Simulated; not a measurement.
Task: Spin polarisation of the 3d8 shell in the copper ion Cu3+. Start: [Ar] 3d(up 4, down 4); electrons of 3d are moved from spin down to spin up, other shells keep equal spins. Calculated with a radial shooting solver on a logarithmic mesh with Libxc functionals: scalar-relativistic Kohn-Sham, BLYP, spin-polarised, spherical densities, finite nucleus; Fermi nuclear charge, rms radius of each element as measured or else 0.836 A^(1/3) + 0.57 fm. Estimate the energy gained and the exchange splitting at a moment of 2 Bohr magnetons.

Result: At moment 2 the spin-polarisation energy is -1.146 eV and the 3d exchange splitting 2.289 eV, that is 1.145 eV per Bohr magneton; E = -I m^2/4 would give I = 1.146 eV.

Of two timed runs behind this, the shorter needed 0.16 s of wall time and the longer 0.17 s, on one thread (processor not recorded).
